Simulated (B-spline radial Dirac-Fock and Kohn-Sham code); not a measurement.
# Core-hole lifetimes of Cm⁶⁺

System: curium as Cm⁶⁺, configuration 1s2 2s2 2p6 3s2 3p6 3d10 4s2 4p6 4d10 4f14 5s2 5p6 5d10 5f4 6s2 6p6, inside a Watson sphere of charge -6 and radius 1.8 Å (a model of the Madelung potential; inside it an electron's potential energy is raised by 48.0 eV).

Input of the calculation (task.json; shells as n, l, electrons):

```json
{"items": [{
  "Z": 96,
  "q": 6,
  "cfg": [[1, 0, 2], [2, 0, 2], [2, 1, 6], [3, 0, 2], [3, 1, 6], [3, 2, 10], [4, 0, 2], [4, 1, 6], [4, 2, 10], [4, 3, 14], [5, 0, 2], [5, 1, 6], [5, 2, 10], [5, 3, 4], [6, 0, 2], [6, 1, 6]],
  "A": 247,
  "rrms": 5.8153,
  "watson": [-6, 1.8],
  "do": ["binding", "quiet", "decay"],
  "holes": ["K", "L1", "L2", "L3", "M1", "M2", "M3", "M4", "M5", "N1", "N2", "N3", "N4", "N5", "N6", "N7"]
}]}
```

Command: `python xray_run.py task.json out`

The computed values come from a radial atomic solver: independent-particle rates on relativistic LDA orbitals of the hole state (multipoles up to L = 3, Coulomb Auger matrix elements, transition energies from Dirac-Fock).

Partial widths are in eV. Coster-Kronig decay leaves a hole in the same principal shell; its rates are the weakest part of the model, often 1.5 to 2.5 times too large and more for N holes. Holes without an open Auger channel, or with an unreliable SCF state, are not listed.

```tsv
hole	radiative	Auger	Coster-Kronig	total	fluorescence yield	lifetime (fs)
K	108	2.22	0	110	0.980	0.00598
L1	3.07	2.31	11.5	16.9	0.182	0.0390
L2	5.25	3.15	2.53	10.9	0.480	0.0602
L3	4.37	4.82	0	9.19	0.475	0.0716
M1	0.152	1.75	18.1	20.0	0.00761	0.0329
M2	0.162	1.86	13.4	15.4	0.0105	0.0427
M3	0.182	2.68	8.58	11.4	0.0159	0.0575
M4	0.238	3.65	0.329	4.22	0.0564	0.156
M5	0.219	3.92	0	4.14	0.0529	0.159
N1	0.00971	0.510	11.1	11.6	0.000833	0.0565
N2	0.0116	0.555	11.5	12.0	0.000966	0.0547
N3	0.00821	0.637	8.40	9.04	0.000908	0.0728
N4	0.00532	0.748	5.16	5.92	0.000900	0.111
N5	0.00405	0.858	5.56	6.42	0.000632	0.103
N6	0.000190	0.355	0	0.355	0.000536	1.85
N7	0.000171	0.455	0	0.455	0.000376	1.45
```
